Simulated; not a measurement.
Consider the formal exchange of groups at the Si–C bond: `C=C(Cl)[SiH2][SiH3]` + `NS` → `N[SiH2][SiH3]` + `C=C(S)Cl`.

Gas-phase electronic energies from the program, PBE0-D4/def2-TZVP geometries. CBS: MP2 limit from def2 TZ/QZ plus the TZ coupled-cluster correction, frozen cores. This one scheme is used for every species. Functionals use def2-TZVPP. Each species was taken in one conformer, which may not be the lowest.

| level | ΔE (kJ/mol) |
| --- | --- |
| PBE-D4 | -88.1 |
| CCSD/def2-TZVPP | -92.6 |

Problem. What does CCSD(T)/CBS give? (Best estimate.)

Solution. The program gave: -93.0 kJ/mol. The listed levels differ from it by 4.9, 0.4 kJ/mol.

Largest T1 diagnostic among the species: 0.012.

CCSD(T)/CBS has its own doubt, a few kJ/mol and more with outer-core shells, so smaller differences from it don't rank the levels.

Wall-clock times of runs on species here: PBE0-D4/def2-TZVP vibrational analysis (2 runs), 9 to 75 s each. They ran on 2 threads of AMD EPYC 7R13 or Arm Neoverse V2. Shared hosts; development build.
